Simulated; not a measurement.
The numbers below are computed, except where a source is named.
Species: Cf+. Configuration: [Rn] 5f10 7s1. Code: a radial shooting solver on a logarithmic mesh with Libxc functionals. Model: Dirac Kohn-Sham, PBE, spin-unpolarised, spherical densities, point nucleus; open shells fill j = l - 1/2 first.

Normalised radial functions P(r) = r R(r) (large component), r in bohr:

r           6s1/2
0.001131   0.0895
0.001558   0.1057
0.002146   0.1219
0.002955   0.1358
0.004037   0.1432
0.005559   0.1389
0.007656   0.1148
0.01054    0.0633
0.0144    -0.0157
0.01984   -0.1151
0.02732   -0.1967
0.03762   -0.1982
0.05139   -0.0704
0.07077    0.1591
0.09746    0.2969
0.1342     0.1127
0.1834    -0.2827
0.2525    -0.3667
0.3477     0.1585
0.4789     0.5899
0.6542     0.1457
0.901     -0.7434
1.241     -1.0547
1.709     -0.6976
2.334     -0.2658
3.215     -0.0537
4.427     -0.0051
6.097     -0.0002
8.329     0.0000
11.47     0.0000

6s1/2: eigenvalue -62.484 eV, 5 radial nodes at r = 0.0136, 0.0571, 0.147, 0.322, 0.689 bohr, <r> = 1.31 bohr, 90 % of the charge inside 1.86 bohr.

The calculation behind this took 0.33 s on one thread of Arm Neoverse N1. The host was shared with other jobs.
